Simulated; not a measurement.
Reactions of H2MoO4, SMILES `[O]=[Mo](=[O])([OH])[OH]`.

Program: an electronic-structure code. Geometries: PBE0-D4/def2-TZVP. ΔE: electronic, gas phase. CCSD(T)/CBS adds triple-zeta CCSD(T) − MP2 to the extrapolated MP2 energy (def2 sets, frozen cores). This one scheme is used for every species. def2 core potentials past Kr. For Mo, W outer-core shells are correlated without core-valence functions, which leaves a few kJ/mol of doubt a bond. Each species was taken in one conformer, which may not be the lowest.

| reaction | MP2/CBS(def2) (kJ/mol) | CCSD(T)/CBS(def2) (kJ/mol) |
| --- | --- | --- |
| `[O]=[Mo](=[O])([OH])[OH]` + NH₃ → `[NH2][Mo](=[O])(=[O])[OH]` + H₂O | 23 | 23 |
| `[O]=[Mo](=[O])([OH])[OH]` + `C[N]=[W](=[O])([F])[O]C` → `[O]=[Mo](=[O])([OH])[F]` + `C[N]=[W](=[O])([OH])[O]C` | 2 | 3 |
| `[O]=[Mo](=[O])([OH])[OH]` + CH₄ → `[CH3][Mo](=[O])(=[O])[OH]` + H₂O | 100 | 96 |
| `[O]=[Mo](=[O])([OH])[OH]` + HCl → `[O]=[Mo](=[O])([OH])[Cl]` + H₂O | -57 | -39 |
| `[O]=[Mo](=[O])([OH])[OH]` + H–F → `[O]=[Mo](=[O])([OH])[F]` + H₂O | -23 | -24 |

Largest T1 diagnostic: 0.025, for `[O]=[Mo](=[O])([OH])[OH]`.

Wall-clock times of runs on species here: PBE0-D4/def2-TZVP vibrational analysis (12 runs), 0.8 s to 4.7 min each. They ran on 2 to 4 threads of various AMD EPYC, Arm Neoverse and Intel Xeon processors (where recorded), plus one NVIDIA H100 GPU for 2 of the runs. Some shared hosts and GPUs; development build.
